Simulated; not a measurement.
Calculated with an electronic-structure code (gas phase, PBE0-D4/def2-TZVP geometries, no zero-point term in ΔE). CCSD(T)/CBS is the MP2 limit (def2-TZVPP, def2-QZVPP) plus CCSD(T) − MP2 in def2-TZVPP, frozen cores. This one scheme is used for every species. Functionals use def2-TZVPP. Each species was taken in one conformer, which may not be the lowest.

Reaction (formal exchange of groups at the Al–B bond): `N[BH][Al]([Cl])[Cl]` + `N#CN` → `N#[C][Al]([Cl])[Cl]` + `NBN`

`N[BH][Al]([Cl])[Cl]`:

Cartesian coordinates in Å:
```
N -1.150 0.645 0.734
B -0.306 -0.449 0.652
Al 1.141 -0.417 -0.892
Cl 2.578 -1.882 -1.319
Cl 1.162 1.271 -2.161
H -1.105 1.432 0.106
H -1.874 0.732 1.430
H -0.447 -1.331 1.450
```

`N#CN`:

Cartesian coordinates in Å:
```
N 0.194 -1.417 -1.257
C 0.097 -0.522 -0.535
N 0.005 0.549 0.257
H -0.934 0.830 0.493
H 0.639 0.559 1.042
```

`N#[C][Al]([Cl])[Cl]`:

```xyz
5

N    -1.797   -0.906   -1.424
C    -0.958   -0.482   -0.757
Al    0.437    0.220    0.346
Cl    0.209    2.105    1.152
Cl    2.110   -0.937    0.684
```

`NBN`:

```xyz
8

N     1.110    0.391    0.429
B    -0.118   -0.296    0.361
N    -1.016   -0.155   -0.717
H     1.445    1.028   -0.272
H     1.737    0.279    1.203
H    -0.414   -1.033    1.260
H    -1.886   -0.651   -0.749
H    -0.859    0.437   -1.514
```

CCSD(T)/CBS gives -2.17 eV.

Problem. Another level gave -2.24 eV. Which?
A. r2SCAN/def2-TZVPP
B. CAM-B3LYP-D4/def2-TZVPP
C. PBE0-D4/def2-TZVPP
D. SCS-MP2/def2-TZVPP

Solution. D. SCS-MP2/def2-TZVPP -2.24, CAM-B3LYP-D4 -2.08, PBE0-D4 -1.88, r2SCAN -2.03 eV.

Largest T1 diagnostic among the species: 0.014.

Leaving LDA and LC-ωPBE aside and taking each functional with its dispersion term where it has one, the values, not all of them listed here, spread over 0.33 eV, from B2PLYP to PBE-D4. LDA lies +0.06 eV from PBE without D4. From BLYP to BHLYP (50 % exact exchange), in def2-TZVPP and without D4, ΔE moves by −0.16 eV.

CCSD(T)/CBS has its own doubt, a few kJ/mol and more with outer-core shells, so smaller differences from it don't rank the levels.

Wall-clock times of runs on species here (5 to 8 atoms): PBE-D4/def2-TZVPP single point (4 runs), 0.85 to 3.6 s each on 2 to 4 threads; LC-wPBE/def2-TZVPP single point (2 runs), 0.95 to 3.7 s each on 2 to 4 threads; B3LYP-D4/def2-TZVPP single point (4 runs), 1.1 to 7.5 s each on 2 to 4 threads; PBE0-D4/def2-TZVP relaxation (4 runs), 7.5 to 55 s each on 2 to 4 threads; CCSD(T)/def2-QZVPP single point, 25 s on 4 threads; PBE0-D4/def2-TZVP vibrational analysis (4 runs), 12 s to 2.8 min each on 2 to 4 threads. They ran on Arm Neoverse N1 or Arm Neoverse V2 (where recorded). Some hosts were shared, and the program was a development build.
